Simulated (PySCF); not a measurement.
**Computed structure and properties of Ce(MeCOO)3**

System: Ce(MeCOO)3 (singlet in the valence; each metal's 4f electrons, 1 of them, lie in its core potential, out of spins and levels; a saddle point, relaxed within its symmetry); start: template (C3v). Method: PySCF 2.14.0, RKS PBE, Ce lcecp-1-SVP with ECP47, O def2-SVP, C def2-SVP, H def2-SVP; non-relativistic Hamiltonian with scalar-relativistic core potentials where named; density fitting; no spin-orbit coupling.

Input of the relaxation:

```python
mol = gto.M(atom='''
Ce     0.00000     0.00000     0.00000
O      2.29777     0.00003     1.10000
O      2.29777     0.00003    -1.10000
C      2.92777     0.00003    -0.00000
C      4.43777     0.00005    -0.00000
H      4.80104     0.00006    -1.02770
H      4.80105     0.89005     0.51380
H      4.80107    -0.88994     0.51380
O     -1.14891     1.98991     1.10000
O     -1.14891     1.98991    -1.10000
C     -1.46392     2.53551     0.00000
C     -2.21893     3.84320     0.00000
H     -2.40057     4.15779    -1.02770
H     -3.17133     3.71280     0.51380
H     -1.62983     4.60281     0.51380
O     -1.14886    -1.98994     1.10000
O     -1.14886    -1.98994    -1.10000
C     -1.46386    -2.53554     0.00000
C     -2.21884    -3.84325     0.00000
H     -2.40047    -4.15785    -1.02770
H     -1.62972    -4.60285     0.51380
H     -3.17124    -3.71288     0.51380''',
    basis={'Ce': 'lcecp-1-SVP', 'O': 'def2-SVP', 'C': 'def2-SVP', 'H': 'def2-SVP'},
    ecp={'Ce': 'lcecp-1-SVP'},
    charge=0, spin=0)
mf = dft.RKS(mol, xc='PBE')
mf.grids.atom_grid = (50, 194)  # f atoms: unpruned, at least (60, 302)
mf = mf.density_fit()  # fitting sets: Ce AutoAux, O def2-universal-JKFIT, C def2-universal-JKFIT, H def2-universal-JKFIT
mf.conv_tol = 1e-08; mf.max_cycle = 55
mf.kernel(dm0)  # dm0: converged density of the start geometry
# quasi-Newton relaxation in Cartesian coordinates to a largest gradient under 0.00045 Eh/bohr, steps kept in the point group
```

Run from Python with OMP_NUM_THREADS=4; the lines above give its settings. Where DIIS fails, smearing, a level shift and second-order steps follow.
It took 2.1 min on 4 threads of Arm Neoverse V2, with other jobs on the host, from the converged density of the start.

Course of the relaxation:

```
step  energy above end (eV)  largest force component within the symmetry (eV/Å)
   0                 0.3189                                               0.947
   1                 0.1308                                               0.513
   2                 0.0563                                               0.299
   3                 0.0051                                               0.094
   4                 0.0006                                               0.041
   5                 0.0001                                               0.036
   6                 0.0001                                               0.030
   7                 0.0000                                               0.014
```

Relaxed geometry (C3v):

```xyz
22

Ce    0.0000    0.0000    0.0011
O     2.1870    0.0000    1.0987
O     2.1822    0.0000   -1.1274
C     2.8243    0.0000   -0.0173
C     4.3325    0.0001   -0.0089
H     4.7368    0.0001   -1.0360
H     4.6943    0.8891    0.5452
H     4.6943   -0.8890    0.5452
O    -1.0935    1.8940    1.0987
O    -1.0911    1.8898   -1.1274
C    -1.4122    2.4459   -0.0172
C    -2.1663    3.7521   -0.0089
H    -2.3685    4.1022   -1.0360
H    -3.1171    3.6208    0.5452
H    -1.5773    4.5099    0.5452
O    -1.0935   -1.8940    1.0987
O    -1.0911   -1.8898   -1.1274
C    -1.4121   -2.4460   -0.0172
C    -2.1662   -3.7521   -0.0089
H    -2.3683   -4.1022   -1.0360
H    -1.5772   -4.5099    0.5452
H    -3.1170   -3.6209    0.5452
```

| contact | Å |
| --- | --- |
| Ce1–O2 (MeCOO) | 2.447 |
| Ce1–O9 (MeCOO) | 2.447 |
| Ce1–O16 (MeCOO) | 2.447 |

On the finer grid (75, 302):

The HOMO is -6.46 eV, the LUMO is -1.47 eV and the dipole about the centre of mass is 0.28 D. The set of Mulliken populations of Ce1 outside the core potential is s 2.26, p 6.33, d 1.24, f 0.07. The D3(BJ) dispersion energy (not in the energies) is -0.485 eV.

```json
{"atom": "Ce1", "Mulliken (e)": "1.10", "Löwdin (e)": "0.73", "spin (e)": "0.00"}
{"atom": "O2", "Mulliken (e)": "-0.36", "Löwdin (e)": "-0.21", "spin (e)": "0.00"}
{"atom": "O3", "Mulliken (e)": "-0.35", "Löwdin (e)": "-0.21", "spin (e)": "0.00"}
{"atom": "C4", "Mulliken (e)": "0.16", "Löwdin (e)": "0.09", "spin (e)": "0.00"}
{"atom": "C5", "Mulliken (e)": "0.01", "Löwdin (e)": "-0.08", "spin (e)": "0.00"}
{"atom": "H6", "Mulliken (e)": "0.05", "Löwdin (e)": "0.05", "spin (e)": "0.00"}
{"atom": "H7", "Mulliken (e)": "0.06", "Löwdin (e)": "0.06", "spin (e)": "0.00"}
{"atom": "H8", "Mulliken (e)": "0.06", "Löwdin (e)": "0.06", "spin (e)": "0.00"}
{"atom": "O9", "Mulliken (e)": "-0.36", "Löwdin (e)": "-0.21", "spin (e)": "0.00"}
{"atom": "O10", "Mulliken (e)": "-0.35", "Löwdin (e)": "-0.21", "spin (e)": "0.00"}
{"atom": "C11", "Mulliken (e)": "0.16", "Löwdin (e)": "0.09", "spin (e)": "0.00"}
{"atom": "C12", "Mulliken (e)": "0.01", "Löwdin (e)": "-0.08", "spin (e)": "0.00"}
{"atom": "H13", "Mulliken (e)": "0.05", "Löwdin (e)": "0.05", "spin (e)": "0.00"}
{"atom": "H14", "Mulliken (e)": "0.06", "Löwdin (e)": "0.06", "spin (e)": "0.00"}
{"atom": "H15", "Mulliken (e)": "0.06", "Löwdin (e)": "0.06", "spin (e)": "0.00"}
{"atom": "O16", "Mulliken (e)": "-0.36", "Löwdin (e)": "-0.21", "spin (e)": "0.00"}
{"atom": "O17", "Mulliken (e)": "-0.35", "Löwdin (e)": "-0.21", "spin (e)": "0.00"}
{"atom": "C18", "Mulliken (e)": "0.16", "Löwdin (e)": "0.09", "spin (e)": "0.00"}
{"atom": "C19", "Mulliken (e)": "0.01", "Löwdin (e)": "-0.08", "spin (e)": "0.00"}
{"atom": "H20", "Mulliken (e)": "0.05", "Löwdin (e)": "0.05", "spin (e)": "0.00"}
{"atom": "H21", "Mulliken (e)": "0.06", "Löwdin (e)": "0.06", "spin (e)": "0.00"}
{"atom": "H22", "Mulliken (e)": "0.06", "Löwdin (e)": "0.06", "spin (e)": "0.00"}
```

The 4f levels lie in the core potential and are missing. Their spin isn't counted.

On the grid (50, 194), as all that follows. Harmonic modes: 6 unstable, so a saddle point once the symmetry is let go (counted below −25 cm⁻¹); lowest -62 cm⁻¹ (negative: unstable), highest 3123 cm⁻¹, zero-point energy 3.995 eV.

Taking off one MeCOO (charge -1, singlet; the rest: singlet) in vacuum, both parts rigid, costs 8.91 eV; the small basis without counterpoise inflates it. Most of it is the attraction of opposite charges; other ways to part are cheaper, and one spin state was tried for the rest.

Rigid scan of MeCOO along the line from its metal, all other atoms held (where the atom bridges, its other bond changes as well):

| distance to the donors' midpoint (Å) | energy (eV) |
| --- | --- |
| 1.88 | 0.755 |
| 1.98 | 0.298 |
| 2.08 | 0.066 |
| 2.18 | 0.000 |
| 2.28 | 0.053 |
| 2.38 | 0.189 |
| 2.58 | 0.609 |
| 2.88 | 1.382 |
| 3.28 | 2.380 |
| 3.78 | 3.379 |

One start shape was tried, so this needn't be the lowest isomer.

An lcecp potential fixes the number of 4f electrons, so in runs with it no electron can move into or out of that shell.
